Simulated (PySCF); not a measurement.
Geometry:
| atom | x (Å) | y (Å) | z (Å) |
| --- | --- | --- | --- |
| Al1 | -1.523 | 1.581 | 0.034 |
| H2 | -3.006 | 2.015 | -0.336 |
| H3 | -0.414 | 2.478 | 0.752 |
| Te4 | -1.669 | -0.698 | 1.484 |
| C5 | 0.396 | -0.616 | 2.148 |
| Al6 | -1.069 | -1.657 | -0.970 |
| H7 | 0.280 | -2.492 | -0.792 |
| H8 | -2.422 | -2.159 | -1.634 |
| Te9 | -0.356 | 0.635 | -2.213 |
| C10 | 1.652 | 0.668 | -1.390 |
| H11 | 0.760 | 0.414 | 2.047 |
| H12 | 0.416 | -0.925 | 3.199 |
| H13 | 0.992 | -1.305 | 1.537 |
| H14 | 1.683 | 1.386 | -0.562 |
| H15 | 1.912 | -0.341 | -1.046 |
| H16 | 2.331 | 0.982 | -2.192 |

Geometry: PBE0-D3(BJ)/def2-SVP; GIAO shifts from PySCF 2.14.0 with density-fitted response routines, gas phase, scalar relativity only through the core potential, averaged over equivalent atoms.

At B3LYP/pcSseg-1 (pcSseg-2 on Al, def2-TZVP on Te) (270 basis functions, 92 s wall time on 1 thread of an Arm Neoverse N1, shared host):
```json
{"atoms": "Al1/Al6", "δ (ppm)": "174.4"}
{"atoms": "H2/H3/H7/H8", "δ (ppm)": "4.99"}
{"atoms": "H11/H12/H13/H14/H15/H16", "δ (ppm)": "1.81"}
{"atoms": "C5/C10", "δ (ppm)": "6.0"}
```

Referencing at the same level of theory: [Al(H2O)6]3+ for $^{27}$Al (σ = 571.15 ppm); $^{1}$H (σ = 31.38 ppm) and $^{13}$C (σ = 179.24 ppm) against TMS.

Problem. What do these become at PBE/pcSseg-1 (pcSseg-2 on Al, def2-TZVP on Te)?

Solution. 
```tsv
atoms	δ at PBE/pcSseg-1 (pcSseg-2 on Al, def2-TZVP on Te)	change
Al1/Al6	168.5	-5.9
H2/H3/H7/H8	5.30	+0.31
H11/H12/H13/H14/H15/H16	1.89	+0.08
C5/C10	7.9	+1.9
```

Chemical shifts δ = σref − σ; [Al(H2O)6]3+ for $^{27}$Al (σ = 560.82 ppm); TMS for $^{1}$H (σ = 31.20 ppm) and $^{13}$C (σ = 180.03 ppm), all at this level.

The largest change is at Al1/Al6 (aluminium bonded to 2 Te, 2 H). Cost: 270 basis functions, 120 s wall time on 1 thread of an Arm Neoverse N1, shared host.

Te is described by an effective core potential, so it has no shielding of its own here; spin–orbit effects on the atoms bonded to it, which can be large, are absent, and the values of these neighbours are rough.
